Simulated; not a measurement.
`C=C[CH2][Ga]([F])[F]` → `C=[CH][Ga]([F])[F]` + `[CH2]` (triplet) at 298.15 K and 1 bar (formal loss of a carbene).

Gas-phase electronic energies from the program, PBE0-D4/def2-TZVP geometries. CCSD(T)/CBS adds triple-zeta CCSD(T) − MP2 to the extrapolated MP2 energy (def2 sets, frozen cores). This one scheme is used for every species. Triplets are unrestricted, without spin–orbit coupling. For Ga outer-core shells are correlated without core-valence functions, which leaves a few kJ/mol of doubt a bond. Scalar relativity is left out up to krypton. One conformer a species, not always the lowest.

| species | CCSD(T)/CBS energy (Eh) | H − E (kJ/mol) | S (J/(mol·K)) |
| --- | --- | --- | --- |
| `C=C[CH2][Ga]([F])[F]` | -2240.76513 | 218.3 | 384.8 |
| `C=[CH][Ga]([F])[F]` | -2201.50275 | 141.5 | 346.7 |
| `[CH2]` (triplet) | -39.09499 | 55.4 | 195.3 |

H − E and S are ideal-gas, rigid-rotor, harmonic terms from PBE0-D4/def2-TZVP, for one conformer and one mirror image of each species, with the whole ground term of open shells counted as degenerate. 1 Eh = 2625.50 kJ/mol, R = 8.31446 J/(mol·K).

Task: By hand: ΔE, ΔH, ΔS and ΔG.

Result: ΔE = (-2201.50275) + (-39.09499) − (-2240.76513) = 0.16739 Eh = 439.5 kJ/mol. Δ(H − E) = 141.5 + 55.4 − 218.3 = -21.4, so ΔH = 418.1 kJ/mol. ΔS = 346.7 + 195.3 − 384.8 = 157.2 J/(mol·K). ΔG = 418.1 − 298.15 × (157.2)/1000 = 371.2 kJ/mol.

Task: By hand: the equilibrium constant, and the temperature at which ΔG would vanish if ΔH and ΔS stayed fixed.

Result: log₁₀ K = −ΔG/(RT ln 10) = -65.0. ΔG = 0 at ΔH/ΔS = 2660 K, far beyond where these terms or the molecules hold.

The number of gas molecules changes by +1, which sets the sign of ΔS. A doubt of 5 kJ/mol in ΔE shifts log₁₀ K by 0.9 here. Other conformers and mirror images would add mixing entropy, several J/(mol·K) or more a flexible species. Modes under 60 cm⁻¹, often nearly free rotors, make the harmonic entropy too high. A triplet takes part, so the spin changes. These are equilibria of isolated gas molecules and say nothing of rates. Largest T1 diagnostic: 0.014 (customary marks: 0.02 for closed shells, 0.045 for open ones).

Wall times of runs on species here (3 to 11 atoms): PBE0-D4/def2-TZVP relaxation (3 runs), 2.4 s to 3.1 min each; PBE0-D4/def2-TZVP vibrational analysis (3 runs), 1.9 s to 3.4 min each. They ran on 2 to 4 threads of various AMD EPYC, Arm Neoverse and Intel Xeon processors. The hosts were shared, and the program was a development build.
